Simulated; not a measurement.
Compare A (`NC#C[O][GeH3]`) with its isomer B (`N=C1[CH2][GeH2][O]1`).

Computed with an electronic-structure code on PBE0-D4/def2-TZVP structures; ΔE is electronic, products minus reactants. CCSD(T)/CBS is the MP2 limit (def2-TZVPP, def2-QZVPP) plus CCSD(T) − MP2 in def2-TZVPP, frozen cores. DFT in def2-TZVPP. B3LYP here is the variant with VWN-RPA as its local correlation; programs differ in this. For Ge outer-core shells are correlated without core-valence functions, which leaves a few kJ/mol of doubt a bond. Scalar relativity is left out up to krypton. Each species was taken in one conformer, which may not be the lowest.

A:

```xyz
10

N     1.510   -0.290   -2.296
C     0.925    0.161   -1.160
C     0.452    0.635   -0.162
O    -0.051    1.162    0.917
Ge   -1.247    0.136    1.821
H     0.874   -0.434   -3.066
H     2.114   -1.088   -2.168
H    -2.412   -0.150    0.866
H    -0.519   -1.147    2.238
H    -1.645    1.015    3.009
```

B:

```xyz
10

N    -1.398    1.456    0.825
C    -0.668    0.531    0.396
C     0.630    0.688   -0.382
Ge    0.660   -1.263   -0.386
O    -0.874   -0.814    0.531
H    -2.210    1.080    1.313
H     0.495    1.187   -1.341
H     1.408    1.197    0.185
H     1.634   -2.023    0.522
H     0.323   -2.039   -1.664
```

Question: Which is lower in electronic energy at CCSD(T)/CBS, and by how much? (Best estimate.)

Answer: Computed: B, by 206.7 kJ/mol.

Question: Give E(B) − E(A) in kJ/mol with CCSD(T)/def2-TZVPP, MP2/def2-TZVPP, HF/def2-TZVPP, PBE0-D4, ωB97M-V, B3LYP-D4, B2PLYP. (Best estimate.)

Answer: the program gave: CCSD(T)/def2-TZVPP -208.3, MP2/def2-TZVPP -207.1, HF/def2-TZVPP -175.7, PBE0-D4 -209.7, ωB97M-V -205.1, B3LYP-D4 -190.4, B2PLYP -193.5. None reverses the order clearly.

Largest T1 diagnostic: 0.014.

The D4 term adds −5.5 kJ/mol with B3LYP and −2.6 kJ/mol with PBE0; it sums over pairs of atoms, weighted by their polarisabilities, and B3LYP, whose exchange is more repulsive, gets the larger term. In def2-TZVPP, CCSD(T) changes the Hartree–Fock value by −32.6 kJ/mol (the triples alone add −5.2 kJ/mol) and MP2 changes it by −31.4 kJ/mol.

Wall-clock times of runs on species here (10 atoms): PBE0-D4/def2-TZVPP single point (2 runs), 2.4 to 3.5 s each; B3LYP-D4/def2-TZVPP single point (2 runs), 3.6 to 5.5 s each; wB97M-V/def2-TZVPP single point (2 runs), 8.5 to 13 s each; MP2/def2-QZVPP single point (2 runs), 18 to 26 s each; PBE0-D4/def2-TZVP relaxation (2 runs), 20 to 31 s each; CCSD(T)/def2-TZVPP single point (2 runs), 2.8 to 3.5 min each. They ran on 4 threads of Arm Neoverse V1 or Arm Neoverse V2. The hosts were shared, so the times are rough. The program was a development build.
